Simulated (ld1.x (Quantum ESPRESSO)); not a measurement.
**Scattering properties, TM semilocal potential for Fm (Z = 100)**

| Quantity | Value |
| --- | --- |
| Element | fermium |
| Generator | ld1.x (Quantum ESPRESSO) 7.5 |
| Type | norm-conserving Troullier–Martins (semilocal form) |
| Functional | PBE |
| Relativity | scalar-relativistic |
| Frozen core | [Xe] 4f14 5d10 6s2 |
| Valence charge | 20 |
| Reference configuration | 5f12 6p6 6d0 7s0 7p0 (charge +2) |
| Partial waves | 7s (bound, empty): rc 1.45 bohr; 6d (bound, empty): rc 2.80 bohr; 5f (bound): rc 1.35 bohr; 6p (bound): rc 2.15 bohr |
| Local potential | the p channel |
| Core correction | none |

The phase is arctan(r·u′/u) with u = r·R(r), unwrapped; energies in Ry, scanned from -5 to 5 Ry. A pole is an energy at which the radial function vanishes at the test radius. The pseudo phase is shifted by a multiple of π to meet the all-electron one at the reference energy, and phase errors are pseudo minus all-electron; the curves can meet again beyond the range given. Levels narrower than the energy grid can be missing from the lists of poles.

Task: For each channel, where are the poles, and over which energies does the pseudopotential scatter like the atom?

Result:

| channel | radius (bohr) | reference energy (Ry) | poles, all-electron | poles, pseudo | unbroken range about the reference energy with phases within 0.05 rad | phase error 1 Ry above the reference energy (rad) |
| --- | --- | --- | --- | --- | --- | --- |
| s | 3.04 | -1.16 | 0.73 | 1.34 | -1.3 to -1.0 | +0.055 |
| p | 3.04 | -2.91 | -2.79, 2.59 | -2.79, 2.09 | below -0.7 | -0.003 |
| d | 3.04 | -0.96 | -0.21 | -0.21, 4.83 | below 1.4 | -0.003 |
| f | 3.04 | -1.45 | -1.41, 2.69 | -1.41, 2.72 | below 4.9 | +0.001 |

The ghost test of this file was not conclusive. The 7s radius (1.45 bohr) lies inside the outermost node of the all-electron wave (1.49 bohr), which a nodeless pseudo-wave cannot match soundly.

Phases in the p channel:

| E (Ry) | all-electron | pseudo |
| --- | --- | --- |
| -5.00 | 1.389 | 1.389 |
| -4.74 | 1.380 | 1.380 |
| -4.48 | 1.369 | 1.369 |
| -4.22 | 1.356 | 1.356 |
| -3.96 | 1.338 | 1.338 |
| -3.70 | 1.311 | 1.310 |
| -3.44 | 1.259 | 1.258 |
| -3.18 | 1.082 | 1.080 |
| -2.92 | -1.285 | -1.285 |
| -2.66 | -1.664 | -1.665 |
| -2.40 | -1.741 | -1.742 |
| -2.14 | -1.786 | -1.788 |
| -1.88 | -1.825 | -1.828 |
| -1.62 | -1.867 | -1.872 |
| -1.36 | -1.918 | -1.928 |
| -1.10 | -1.988 | -2.006 |
| -0.84 | -2.093 | -2.128 |
| -0.58 | -2.269 | -2.347 |
| -0.32 | -2.604 | -2.791 |
| -0.06 | -3.206 | -3.504 |
| 0.20 | -3.826 | -4.041 |
| 0.46 | -4.180 | -4.309 |
| 0.72 | -4.365 | -4.451 |
| 0.98 | -4.473 | -4.538 |
| 1.24 | -4.543 | -4.597 |
| 1.50 | -4.593 | -4.641 |
| 1.76 | -4.631 | -4.676 |
| 2.02 | -4.661 | -4.705 |
| 2.28 | -4.686 | -4.732 |
| 2.54 | -4.708 | -4.757 |
| 2.80 | -4.729 | -4.782 |
| 3.06 | -4.747 | -4.808 |
| 3.32 | -4.766 | -4.838 |
| 3.58 | -4.785 | -4.874 |
| 3.84 | -4.804 | -4.921 |
| 4.10 | -4.826 | -4.990 |
| 4.36 | -4.851 | -5.103 |
| 4.62 | -4.881 | -5.331 |
| 4.88 | -4.920 | -5.898 |

Timing: the run behind this needed 2.8 s on one thread (processor not recorded).
